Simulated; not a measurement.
Reactions of C2H7ClOSi, SMILES `CO[SiH](C)Cl`.

Gas-phase electronic energies from the program, PBE0-D4/def2-TZVP geometries. CCSD(T)/CBS is the MP2 limit (def2-TZVPP, def2-QZVPP) plus CCSD(T) − MP2 in def2-TZVPP, frozen cores. This one scheme is used for every species. Triplets are unrestricted, without spin–orbit coupling. Each species was taken in one conformer, which may not be the lowest.

**Question.** Order these by ΔE at CCSD(T)/CBS, lowest first. (Best estimate.)
A. `CO[SiH](C)Cl` + `NCN` → `CC(N)N` + `C[SiH](O)Cl`
B. `CO[SiH](C)Cl` → `C[SiH2]Cl` + `C=O`
C. `CO[SiH](C)Cl` + H₂ → `CO[SiH2]C` + HCl
D. `CO[SiH](C)Cl` + `CNB(C)[SiH3]` → `CN[SiH](Cl)OC` + `CB(C)[SiH3]`
E. `CO[SiH](C)Cl` + HCl → `C[SiH](Cl)Cl` + CH₃OH
F. `CO[SiH](C)Cl` → `CO[SiH2]Cl` + `[CH2]` (triplet)
G. `CO[SiH](C)Cl` → `C[Si](C)(O)Cl`
H. `CO[SiH](C)Cl` + `C[SiH2][Al]([CH3])[OH]` → `C[SiH2][SiH](C)Cl` + `C[O][Al]([CH3])[OH]`

**Answer.** G (-108.8 kJ/mol), A (-70.3 kJ/mol), H (-27.4 kJ/mol), E (+6.1 kJ/mol), D (+81.8 kJ/mol), C (+99.4 kJ/mol), B (+215.8 kJ/mol), F (+488.4 kJ/mol).

Largest T1 diagnostic: 0.015, for `C=O`.

Wall-clock times of runs on species here: PBE0-D4/def2-TZVP vibrational analysis (18 runs), 0.15 s to 4.7 min each. They ran on 2 to 4 threads of various AMD EPYC, Arm Neoverse and Intel Xeon processors (where recorded). Some shared hosts; development build.
